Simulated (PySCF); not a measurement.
Family: icosahedral heteroboranes. Isolated molecules, 0 K electronic values unless said otherwise. Each species was relaxed from one start; no search for lower structures was made at this level. In the def2 sets, heavy atoms carry core potentials.

Level of theory: PBE-D3(BJ)/def2-SVPD // PBE0-D3(BJ)/def2-SVP run with PySCF. 

```csv
species,HOMO–LUMO gap (eV),HOMO (eV)
NB11H12,(withheld),-7.87
SB11H11,5.35,-7.91
SeB11H11,5.04,-7.84
TeB11H11,4.40,-7.62
para-Si2B10H12,5.85,(withheld)
ortho-As2B10H10,(withheld),-7.42
```

Q: Fill in the missing entries.

A: 
- NB11H12, HOMO–LUMO gap (eV): 6.24
- para-Si2B10H12, HOMO (eV): -7.43
- ortho-As2B10H10, HOMO–LUMO gap (eV): 4.64
